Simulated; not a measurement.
Someone meant to run CCSD/STO-3G on CH3S (SMILES [CH2]S), doublet, geometry from GFN2-xTB.

The program was given this input:
Input:
```yaml
crystal:
  periodic: [false, false, false]
  atoms:
    - {symbol: C, position_ang: [-1.02146612, 0.46706793, 0.14055695]}
    - {symbol: S, position_ang: [0.49058300, -0.30759629, -0.06036175]}
    - {symbol: H, position_ang: [-1.87838970, -0.16555566, 0.03006651]}
    - {symbol: H, position_ang: [-1.10155858, 1.51833989, -0.04333163]}
    - {symbol: H, position_ang: [1.25941691, 0.76634894, 0.13571148]}
basis:
  gaussian:
    orbitals: STO-3G
magnetization: {spin_polarized: true, initial_magnetization: 1}
correlation: {method: ccsd, frozen_orbitals: {"C": 0}}
```

It wrote (shortened):

```
Functional definition: HF
Error: "frozen_orbitals" has no count for S
```

Q: Find the mistake and give the fix.

A: frozen_orbitals names only one element. The program stops before any SCF cycle: `Error: "frozen_orbitals" has no count for S`. Mend: name every element, or drop it.
```diff
 magnetization: {spin_polarized: true, initial_magnetization: 1}
-correlation: {method: ccsd, frozen_orbitals: {"C": 0}}
+correlation: {method: ccsd}
```
The mended run converges to -432.34654 Eh.
